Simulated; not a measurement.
The table gives one normalised radial function P(r) = r R(r) (large component) of Rf3+ in [Rn] 5f14 7s1 (r in bohr). Calculated with a radial shooting solver on a logarithmic mesh with Libxc functionals: Dirac Kohn-Sham, PBE, spin-unpolarised, spherical densities, finite nucleus; Fermi nuclear charge, rms radius 5.95 fm (estimated from 0.836 A^(1/3) + 0.57 fm).

| r | P |
|---|---|
| 0.00066 | 0.0000 |
| 0.0009017 | 0.0000 |
| 0.001222 | 0.0000 |
| 0.00167 | 0.0000 |
| 0.002281 | 0.0000 |
| 0.003116 | 0.0000 |
| 0.004257 | 0.0000 |
| 0.005769 | 0.0001 |
| 0.007882 | 0.0002 |
| 0.01077 | 0.0005 |
| 0.01471 | 0.0015 |
| 0.0201 | 0.0041 |
| 0.02724 | 0.0110 |
| 0.03721 | 0.0286 |
| 0.05083 | 0.0695 |
| 0.06945 | 0.1534 |
| 0.09412 | 0.2932 |
| 0.1286 | 0.4795 |
| 0.1757 | 0.6130 |
| 0.24 | 0.5187 |
| 0.3278 | 0.0780 |
| 0.4443 | -0.5568 |
| 0.607 | -1.0499 |
| 0.8293 | -1.1075 |
| 1.133 | -0.8257 |
| 1.548 | -0.4675 |
| 2.098 | -0.2056 |
| 2.866 | -0.0634 |
| 3.915 | -0.0123 |
| 5.348 | -0.0012 |
| 7.307 | 0.0000 |

Which n and l does it have? It may be an empty orbital.

Answer. n = 5, l = 3: the number of nodes gives n - l - 1 = 1, the rise at small r points to l (for j = l - 1/2 the large component starts outside the nucleus as r^gamma with gamma = sqrt(l^2 - (Z/c)^2) = 2.90 and the r^(l+1) term takes over further out; the orbital of l - 1 with the same j starts with the same power, but with a larger coefficient, and does not steepen), and the extent must fit the shell. The curve is that of 5f5/2; the two j differ most near the nucleus, where j = l - 1/2 has the larger amplitude, and in heavy atoms j = l - 1/2 is also the more compact. 5f5/2: eigenvalue -47.152 eV, 1 radial node at r = 0.341 bohr, <r> = 0.922 bohr, 90 % of the charge inside 1.44 bohr.

Cost: the calculation behind this took 0.27 s (wall time) on one thread (processor not recorded).
